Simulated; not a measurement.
Input (wB97M-V/def2-TZVPD):

Input:
```yaml
crystal:
  periodic: [false, false, false]
  atoms:
    - {symbol: O, position_ang: [-1.41870754, 0.58902210, 0.00232765]}
    - {symbol: Se, position_ang: [0.01180350, -0.30243437, 0.00972876]}
    - {symbol: O, position_ang: [1.36854264, 0.69632397, -0.04367488]}
basis:
  gaussian:
    orbitals: def2-TZVPD
hamiltonian:
  xc: {name: wB97M-V}
total_charge: -1
magnetization: {spin_polarized: true, initial_magnetization: 1}
output: {forces: true}
```

Output:

```
Functional definition: wB97M-V
integrals: 0.07 GiB planned
805 factors; their error is unknown
integrals: 0.11 GiB planned
184 factors; integrals over basis functions are off by at most 2.7e-5 eV
mean field: 0.97 GiB planned
mean field evaluation 1: about -69437.7499 eV, gradient 2.7e1 eV
mean field evaluation 2: about -69436.9225 eV, gradient 3.5e1 eV
mean field evaluation 4: about -69440.6513 eV, gradient 9.6e-1 eV
mean field evaluation 8: about -69440.8335 eV, gradient 2.5e-2 eV
mean field evaluation 16: about -69440.8335 eV, gradient 9.5e-5 eV
mean field -69440.83350641 eV, -2551.9035626730 hartree, gradient 3.4e-5 eV, S^2 0.755822; 0 other end points of the search recorded, 0 dependent functions left out
the calculation of the forces begins
reference -69440.83355763 eV, -2551.9035645555 hartree; 26, 25 occupied and 111, 112 virtual orbitals, 805 factors
Total energy: -69440.83355763 eV, -2551.9035645555 hartree
Atom 0 at    -1.418708     0.589022     0.002328 Å, force     0.709418    -0.409076     0.002589 eV/Å
Atom 1 at     0.011803    -0.302434     0.009729 Å, force    -0.034012     0.871465    -0.028033 eV/Å
Atom 2 at     1.368543     0.696324    -0.043675 Å, force    -0.675406    -0.462389     0.025445 eV/Å
Dipole moment:     0.026291    -0.673648     0.021670 e Å
```
